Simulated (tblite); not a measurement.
Method: GFN2-xTB as coded in tblite; computed harmonic values from a numerical Hessian at the method's own geometry, unscaled. Against measured fundamentals such values can be off by several per cent, at times by over 20. Modes of hydrogen on phosphorus can be 10 to 20 % off. One conformer each. Open shells enter through the occupations alone, without spin polarisation, and single modes of such species can be off by tens of per cent. Thermal functions are those of the rigid rotor and harmonic oscillator, without mixing of conformers.

Question: Order these by their zero-point energy, highest first (kcal/mol).
A. `C/N=C/[C@@H]1C[C@@H]2C=C[C@H]1C2`
B. `[H]/N=C/[C@@H]1C[C@@H]2C=C[C@H]1CC2`
C. `CC[N]C(C)=S` [radical]
D. `C[PH+](C)CCC(F)(F)F`
E. `C=CC1=C(C(F)(F)F)N=NN=C1`

Answer: B (125.7), A (124.3), D (95.1), C (70.6), E (60.6).

| SMILES | atoms | mass (u) | symmetry number | modes under 300 cm⁻¹ | ZPE (kcal/mol) | S translation (cal/(mol K)) | S rotation | S vibration | S spin | S | Cp |
| --- | --- | --- | --- | --- | --- | --- | --- | --- | --- | --- | --- |
| [H]/N=C/[C@@H]1C[C@@H]2C=C[C@H]1CC2 | 23 | 135.10 | 1 | 4 | 125.7 | 43.2 | 30.6 | 42.4 | 0.0 | 116.2 | 62.2 |
| C/N=C/[C@@H]1C[C@@H]2C=C[C@H]1C2 | 23 | 135.10 | 1 | 5 | 124.3 | 43.2 | 30.9 | 44.7 | 0.0 | 118.9 | 63.0 |
| C[PH+](C)CCC(F)(F)F | 20 | 159.06 | 1 | 10 | 95.1 | 43.7 | 31.2 | 57.6 | 0.0 | 132.6 | 63.2 |
| CC[N]C(C)=S | 14 | 102.04 | 1 | 5 | 70.6 | 42.4 | 29.0 | 33.3 | 1.4 | 106.0 | 40.5 |
| C=Cc1cnnnc1C(F)(F)F | 16 | 175.04 | 1 | 7 | 60.6 | 44.0 | 32.0 | 52.4 | 0.0 | 128.5 | 57.0 |

Entropies and Cp are for 500 K and 1 bar.

Timing: 3 of the runs behind this (GFN2-xTB harmonic vibrations; inputs of 14 to 23 atoms) took 0.72 to 0.81 s of wall time each, on one thread of various Arm Neoverse and Intel Xeon processors. The hosts were shared with other jobs.
